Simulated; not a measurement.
Reactions of C$_{2}$H$_{5}$BClN (`C=NBCCl`).

Calculated with an electronic-structure code (gas phase, PBE0-D4/def2-TZVP geometries, no zero-point term in ΔE). CCSD(T)/CBS is the MP2 limit (def2-TZVPP, def2-QZVPP) plus CCSD(T) − MP2 in def2-TZVPP, frozen cores. This one scheme is used for every species. DFT in def2-TZVPP. B3LYP here is the variant with VWN-RPA as its local correlation; programs differ in this. def2 core potentials past Kr. For Ga, Ge, I, Te outer-core shells are correlated without core-valence functions, which leaves a few kJ/mol of doubt a bond. Scalar relativity is left out up to krypton. One conformer a species, not always the lowest. Close contacts that the SMILES don't draw, and that count in the energies: Cl···B 2.17 Å in `C[SiH2]BCCl`; Cl···B 2.14 Å in `S[SiH2]BCCl`; Ga···Cl 2.76 Å in `ClC[SiH2][GaH2]`.

```csv
reaction,B3LYP-D4 (kJ/mol),CCSD(T)/CBS(def2) (kJ/mol)
`C=NBCCl` + `BB(C)C[SiH3]` → `C=NBC[SiH3]` + `BB(C)CCl`,4,5
`C=NBCCl` + `CB[SiH2]C` → `C[SiH2]BCCl` + `C=NBC`,-3,-7
`C=NBCCl` + `CC(O)=S` → `OBCCl` + `C=NC(C)=S`,-26,-35
`C=NBCCl` + `C=CF` → `C=C(F)CCl` + `BN=C`,25,28
`C=NBCCl` + `ClC[TeH]` → `ClBCCl` + `C=NC[TeH]`,1,-6
`C=NBCCl` + `[SiH3]S` → `S[SiH2]BCCl` + `C=N`,132,115
`C=NBCCl` + `[CH3][GeH]([Cl])[Cl]` → `C=NBC` + `Cl[CH2][GeH]([Cl])[Cl]`,24,26
`C=NBCCl` + `FI` → `C=NBI` + `FCCl`,-128,-133
`C=NBCCl` + `F[SiH2][GaH2]` → `C=NBF` + `ClC[SiH2][GaH2]`,7,6
`C=NBCCl` + `CCO` → `OCCCCl` + `BN=C`,38,36
```

Largest T1 diagnostic: 0.017, for `C=NC(C)=S`.

Wall times of runs on species here (2 to 15 atoms): PBE0-D4/def2-TZVPP single point (29 runs), 0.6 to 12 s each; MP2/def2-QZVPP single point (26 runs), 5.5 to 65 s each; PBE0-D4/def2-TZVP relaxation (28 runs), 4.7 s to 2.5 min each; PBE0-D4/def2-TZVP vibrational analysis (22 runs), 9.5 s to 6.2 min each. They ran on 2 to 4 threads of various AMD EPYC, Arm Neoverse and Intel Xeon processors (where recorded). Some hosts were shared with other jobs. The program was a development build.
